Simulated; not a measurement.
C2H3S (SMILES [CH]1CS1), doublet, at a GFN2-xTB geometry. Base run: HF/cc-pVDZ.

The input:
Input:
```yaml
crystal:
  periodic: [false, false, false]
  atoms:
    - {symbol: C, position_ang: [0.05294100, -0.72357840, -0.77568242]}
    - {symbol: S, position_ang: [-0.04899591, -0.07457410, 0.80861060]}
    - {symbol: C, position_ang: [-0.03531601, 0.72953333, -0.83481913]}
    - {symbol: H, position_ang: [0.83595114, -1.37166937, -1.11628781]}
    - {symbol: H, position_ang: [0.82720979, 1.35163118, -1.06004096]}
    - {symbol: H, position_ang: [-0.98497645, 1.17749431, -1.09843144]}
basis:
  gaussian:
    orbitals: cc-pVDZ
hamiltonian:
  xc: hf
magnetization: {spin_polarized: true, initial_magnetization: 1}
```

The bond that is stretched is that between atoms 5 and 3. A test that says stable can miss a lower solution.

The base run was repeated with changes; each row names its change, and settings that it needs were set with it.

```csv
change,ΔE vs base (kcal/mol),<S^2>,stability test says
base,0.000,0.768,minimum
spin_polarized = on; lower_state_search = off,0.000,0.768,undecided (no full test)
spin_polarized = on; lower_state_search = standard,0.000,0.768,minimum
bond × 1.25,20.23,0.770,minimum
spin_polarized = on; lower_state_search = off; bond × 1.25,20.23,0.770,undecided (no full test)
spin_polarized = on; lower_state_search = standard; bond × 1.25,20.23,0.770,minimum
bond × 1.5,53.57,0.810,minimum
spin_polarized = on; lower_state_search = off; bond × 1.5,53.57,0.810,undecided (no full test)
spin_polarized = on; lower_state_search = standard; bond × 1.5,53.57,0.810,minimum
bond × 1.8,77.1,1.359,minimum
spin_polarized = on; lower_state_search = off; bond × 1.8,77.1,1.359,undecided (no full test)
spin_polarized = on; lower_state_search = standard; bond × 1.8,77.1,1.359,minimum
bond × 2.2,85.4,1.610,minimum
spin_polarized = on; lower_state_search = off; bond × 2.2,85.4,1.610,undecided (no full test)
spin_polarized = on; lower_state_search = standard; bond × 2.2,85.4,1.610,minimum
bond × 3.0,87.5,1.698,minimum
spin_polarized = on; lower_state_search = off; bond × 3.0,87.5,1.698,undecided (no full test)
spin_polarized = on; lower_state_search = standard; bond × 3.0,87.5,1.698,minimum
```

On stretching, the SCF can end on different states; <S^2> shows the spin contamination of each.
